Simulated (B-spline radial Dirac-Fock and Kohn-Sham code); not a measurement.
# Auger decay of the 4s hole in Fr⁺

System: the Fr⁺ ion, [Xe] 4f14 5d10 6s2 6p6, inside a Watson sphere of charge -1 and radius 1.6 Å (a model of the Madelung potential; inside it an electron's potential energy is raised by 9.0 eV).

The run's input, task.json:

```json
{"items": [{
  "Z": 87,
  "q": 1,
  "cfg": [[1, 0, 2], [2, 0, 2], [2, 1, 6], [3, 0, 2], [3, 1, 6], [3, 2, 10], [4, 0, 2], [4, 1, 6], [4, 2, 10], [4, 3, 14], [5, 0, 2], [5, 1, 6], [5, 2, 10], [6, 0, 2], [6, 1, 6]],
  "A": 223,
  "rrms": 5.6951,
  "watson": [-1, 1.6],
  "do": ["binding", "quiet", "decay"],
  "holes": ["K", "L1", "L2", "L3", "M1", "M2", "M3", "M4", "M5", "N1", "N2", "N3", "N4", "N5", "N6", "N7"]
}]}
```

Command: `python xray_run.py task.json out`

Level of theory: one-electron (LDA, Dirac) transition rates at Dirac-Fock energies; a radial B-spline solver. Kinetic energies are configuration averages from the vacuum level; the two-hole energies are estimated from single-hole states.

```
transition  kinetic energy (eV)  width (meV)  share (%)
   N1-N3O1                51.39          863        6.2
   N1-N2O4                63.77         1210        8.7
   N1-N2O5                68.94         1890       13.7
   N1-N3O2                108.1         1010        7.3
   N1-N3O3                145.7          989        7.1
   N1-N3O4                231.6          853        6.1
   N1-N3O5                237.1         1060        7.7
   N1-N5O1                320.6          439        3.2
   N1-N6O1                634.0          364        2.6
   N1-N7O1                641.4          473        3.4
```

Coster-Kronig rates are the weakest part of this model and often come out 1.5 to 2.5 times too large. The listed channels hold 66 % of the non-radiative rate. Summed by principal shells, of 13.9 eV in all: NNO 77.6 %, NNN 11.6 %, NNP 8.4 %, NOO 2.0 %, NOP 0.4 %.

Values without a named source are computed, but for edge energies of neutral atoms, which are taken from tables.
